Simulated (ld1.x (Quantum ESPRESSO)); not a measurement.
**Scattering properties, TM potential for N (Z = 7)**

* Element: N
* Generator: ld1.x (Quantum ESPRESSO) 7.5
* Type: norm-conserving Troullier–Martins (Kleinman–Bylander form)
* Functional: LDA (PZ)
* Relativity: non-relativistic
* Frozen core: none
* Valence charge: 7
* Reference configuration: 1s2 2s2 2p3
* Partial waves: 2p (bound): rc 1.90 bohr; 3d channel at 0.25 Ry: rc 1.70 bohr; 1s (bound): rc 0.30 bohr
* Local potential: the s channel
* Core correction: none

Occupied shells without a wave of their own: 2s. They enter only through the test configuration that unscreens the potential.

The phase is arctan(r·u′/u) with u = r·R(r), unwrapped; energies in Ry, scanned from -30 to 5 Ry. A pole is an energy at which the radial function vanishes at the test radius. The pseudo phase is shifted by a multiple of π to meet the all-electron one at the reference energy, and phase errors are pseudo minus all-electron; the curves can meet again beyond the range given. Levels narrower than the energy grid can be missing from the lists of poles.

| channel | radius (bohr) | reference energy (Ry) | poles, all-electron | poles, pseudo | unbroken range about the reference energy with phases within 0.05 rad | phase error 1 Ry above the reference energy (rad) |
| --- | --- | --- | --- | --- | --- | --- |
| s | 2.06 | -28.02 | -0.69 | -0.66 | below -1.8 | +0.000 |
| p | 2.06 | -0.53 | 0.15 | 0.16 | below 1.9 | +0.005 |
| d | 2.06 | 0.25 | none | none | the whole range | +0.000 |

A Bessel basis up to 400 Ry misses an occupied level by 0.79 Ry, so cutoffs and ghosts were not judged.

Phases in the p channel:

```tsv
E (Ry)	all-electron	pseudo
-30.00	1.482	1.482
-29.20	1.481	1.481
-28.40	1.479	1.479
-27.60	1.478	1.478
-26.80	1.477	1.477
-26.00	1.475	1.475
-25.20	1.474	1.474
-24.40	1.472	1.472
-23.60	1.470	1.470
-22.80	1.469	1.468
-22.00	1.467	1.467
-21.20	1.465	1.465
-20.40	1.463	1.463
-19.60	1.460	1.460
-18.80	1.458	1.458
-18.00	1.456	1.456
-17.20	1.453	1.453
-16.40	1.450	1.450
-15.60	1.447	1.447
-14.80	1.443	1.443
-14.00	1.440	1.440
-13.20	1.436	1.436
-12.40	1.431	1.431
-11.60	1.426	1.426
-10.80	1.421	1.421
-10.00	1.415	1.415
-9.20	1.408	1.408
-8.40	1.400	1.400
-7.60	1.391	1.391
-6.80	1.380	1.379
-6.00	1.366	1.366
-5.20	1.349	1.349
-4.40	1.327	1.327
-3.60	1.297	1.297
-2.80	1.248	1.248
-2.00	1.154	1.155
-1.20	0.836	0.838
-0.40	-1.142	-1.142
0.40	-1.653	-1.648
1.20	-1.827	-1.811
2.00	-2.027	-1.975
2.80	-2.505	-2.281
3.60	-3.686	-3.082
4.40	-4.299	-3.993
```

Timing: the calculation behind this took 0.91 s on one thread (processor not recorded).
